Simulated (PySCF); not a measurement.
Someone meant to run PySCF with HF/STO-3G on CF₃O₂S, doublet (typed; the unrestricted solution is spin-contaminated), at a GFN2-xTB geometry.

Here is a job for PySCF.
```python
from pyscf import gto, scf

mol = gto.M(
    atom='''
O     1.36758155   -1.42971649    0.04512184
S     1.11087261   -0.06550588   -0.33570225
O     1.64565921    0.98151974    0.49480224
C    -0.92708388    0.11038233   -0.01858333
F    -1.17059469   -0.09972883    1.25864059
F    -1.17059469   -0.09972883    1.25864059
F    -1.31047891    1.32712247   -0.36763597
F    -1.55419135   -0.78612986   -0.76174425
''',
    basis='sto-3g',
    charge=0,
    spin=1,
    verbose=5,
)

mf = scf.UHF(mol)
mf.kernel()
mf.analyze()
```

Output, abridged:

```
Traceback (most recent call last):
  File "input.py", line 3, in <module>
  File "site-packages/pyscf/gto/mole.py", line 119, in M
  File "site-packages/pyscf/gto/mole.py", line 2604, in build
  File "site-packages/pyscf/gto/mole.py", line 2392, in nelec
RuntimeError: Electron number 74 and spin 1 are not consistent
Note mol.spin = 2S = Nalpha - Nbeta, not 2S+1
```

Problem. Why isn't this the intended calculation, and what should change?

Solution. The line of atom 5 was pasted twice. The program stops before any SCF cycle: `RuntimeError: Electron number 74 and spin 1 are not consistent`. Mend: delete the second copy.
```diff
     atom='''
-O     1.36758155   -1.42971649    0.04512184
-S     1.11087261   -0.06550588   -0.33570225
-O     1.64565921    0.98151974    0.49480224
-C    -0.92708388    0.11038233   -0.01858333
-F    -1.17059469   -0.09972883    1.25864059
-F    -1.17059469   -0.09972883    1.25864059
-F    -1.31047891    1.32712247   -0.36763597
-F    -1.55419135   -0.78612986   -0.76174425
+O     1.367582   -1.429716    0.045122
+S     1.110873   -0.065506   -0.335702
+O     1.645659    0.981520    0.494802
+C    -0.927084    0.110382   -0.018583
+F    -1.170595   -0.099729    1.258641
+F    -1.310479    1.327122   -0.367636
+F    -1.554191   -0.786130   -0.761744
 ''',
```
The mended run converges to -872.06309 Eh.
